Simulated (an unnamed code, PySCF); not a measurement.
Species: BH (charge 0, singlet). SMILES: [BH]
Geometry: optimised at B3LYP-D3(BJ)/def2-TZVP (unnamed code).

Property: vertical ionisation energy (to the doublet state of charge +1; each state is the SCF solution reached for its spin; for the singlet the Hartree-Fock reference is unstable and T1 is 0.014), in eV. Conventions: valence correlation only, UHF/UKS for unpaired electrons, spin-orbit terms neglected. No relativistic terms. CBS(X,Y): correlation extrapolated as X^-3; Hartree-Fock from the larger set.

```json
[
 {"level": "HF/aug-cc-pVDZ", "program": "unnamed code", "vertical ionisation energy (eV)": "8.43", "minus last row": "-1.36"},
 {"level": "HF/def2-QZVPPD", "program": "unnamed code", "vertical ionisation energy (eV)": "8.43", "minus last row": "-1.36"},
 {"level": "M06-2X/def2-TZVPD", "program": "PySCF", "vertical ionisation energy (eV)": "9.55", "minus last row": "-0.24"},
 {"level": "MP2/def2-TZVPPD", "program": "unnamed code", "vertical ionisation energy (eV)": "9.38", "minus last row": "-0.41"},
 {"level": "SCS-MP2/aug-cc-pVTZ", "program": "unnamed code", "vertical ionisation energy (eV)": "9.53", "minus last row": "-0.26"},
 {"level": "CCSD/def2-TZVPPD", "program": "unnamed code", "vertical ionisation energy (eV)": "9.71", "minus last row": "-0.08"},
 {"level": "CCSD(T)/CBS(aug-cc-pVTZ,aug-cc-pVQZ)", "program": "unnamed code", "vertical ionisation energy (eV)": "9.79", "minus last row": "0.00"}
]
```

For comparison, minus the highest occupied orbital energy (PySCF): 5.63 eV at BP86/def2-TZVPD, 7.29 eV at MN15/def2-TZVPD, 5.75 eV at M06-L/def2-TZVPD.
